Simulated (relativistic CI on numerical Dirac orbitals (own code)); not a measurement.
**Level scheme of Fr I**

Calculated at this level of theory: Dirac-Coulomb-Breit CI, separate exchange-only KLI orbitals for each configuration, QED by a radiative potential, valence Slater integrals scaled by 0.85, P86 correlation energy added to each configuration (own radial code, finite nucleus).

Configuration list (outside the closed core [Rn]): 7s, 7p, 8p, 7d, 6d, 8s, 9s, 9p, 8d, 10s, 6f, 5g, 10p, 5f, 9d, 11s, 11p. Levels of other configurations are missing.

The lowest level is 7s 2S_1/2, with 100 % of that term; Hund's rules for 7s give 2S with J = 1/2, in agreement.

| No. | Configuration | Term | J | E (cm⁻¹) | % | jj configuration (%) |
| --- | --- | --- | --- | --- | --- | --- |
| 1 | 7s | 2S | 1/2 | 0.0 | 100 | 7s (100) |
| 2 | 7p | 2P° | 1/2 | 11162.4 | 100 | 7p1/2 (100) |
| 3 | 7p | 2P° | 3/2 | 12306.5 | 100 | 7p3/2 (100) |
| 4 | 6d | 2D | 5/2 | 15768.3 | 99 | 6d5/2 (99) |
| 5 | 6d | 2D | 3/2 | 16073.5 | 100 | 6d3/2 (100) |
| 6 | 8s | 2S | 1/2 | 18424.3 | 100 | 8s (100) |
| 7 | 8p | 2P° | 1/2 | 22038.3 | 100 | 8p1/2 (100) |
| 8 | 8p | 2P° | 3/2 | 22407.9 | 100 | 8p3/2 (100) |
| 9 | 7d | 2D | 5/2 | 23263.0 | 99 | 7d5/2 (99) |
| 10 | 7d | 2D | 3/2 | 23395.9 | 100 | 7d3/2 (100) |
| 11 | 5f | 2F° | 7/2 | 24135.0 | 100 | 5f7/2 (100) |
| 12 | 5f | 2F° | 5/2 | 24137.8 | 100 | 5f5/2 (100) |
| 13 | 9s | 2S | 1/2 | 24541.9 | 100 | 9s (100) |
| 14 | 9p | 2P° | 1/2 | 26240.2 | 100 | 9p1/2 (100) |
| 15 | 9p | 2P° | 3/2 | 26391.3 | 100 | 9p3/2 (100) |
| 16 | 8d | 2D | 5/2 | 26618.7 | 100 | 8d5/2 (100) |
| 17 | 8d | 2D | 3/2 | 26795.6 | 99 | 8d3/2 (99) |
| 18 | 6f | 2F° | 7/2 | 27262.7 | 100 | 6f7/2 (100) |
| 19 | 6f | 2F° | 5/2 | 27265.3 | 100 | 6f5/2 (100) |
| 20 | 10s | 2S | 1/2 | 27436.2 | 100 | 10s (100) |
| 21 | 5g | 2G | 9/2 | 28275.6 | 100 | 5g9/2 (100) |
| 22 | 5g | 2G | 7/2 | 28275.6 | 100 | 5g7/2 (100) |
| 23 | 10p | 2P° | 1/2 | 28373.9 | 100 | 10p1/2 (100) |
| 24 | 10p | 2P° | 3/2 | 28443.1 | 100 | 10p3/2 (100) |
| 25 | 9d | 2D | 5/2 | 28507.1 | 100 | 9d5/2 (100) |
| 26 | 9d | 2D | 3/2 | 28658.8 | 99 | 9d3/2 (99) |
| 27 | 11s | 2S | 1/2 | 29042.0 | 100 | 11s (100) |
| 28 | 11p | 2P° | 1/2 | 29621.3 | 100 | 11p1/2 (100) |
| 29 | 11p | 2P° | 3/2 | 29652.9 | 100 | 11p3/2 (100) |

Energies count from the lowest computed level; ° marks odd parity. Filled j subshells are mostly left out of the jj labels.

The mean weight of the leading LS term, summed over parents, in these 29 levels is 100 %, and that of the leading jj configuration (from the same eigenvectors) 100 %.

For a near-neutral ion this model can misplace configurations by up to about 10,000 cm⁻¹ (more where the count of f electrons changes) and terms by 10 to 25 % of their spread. Rates follow the energies as ν³ (E1, M1) or ν⁵ (E2), so they and the lifetimes can be off by large factors. The fine structure of a lone outer electron comes out too small, for d and f at times inverted, and misplaced configurations move strength between like terms. 4 of the 4 excited levels that our extract of the measured tables holds in this range could be paired (the sources list more); they are missed by 1254 cm⁻¹ on average and 1617 at most, and levels without a partner can miss by more.

Run time: a run of the calculation behind this needed 2.8 s of wall time on one thread of Arm Neoverse V1. The host was shared, so the time is rough.
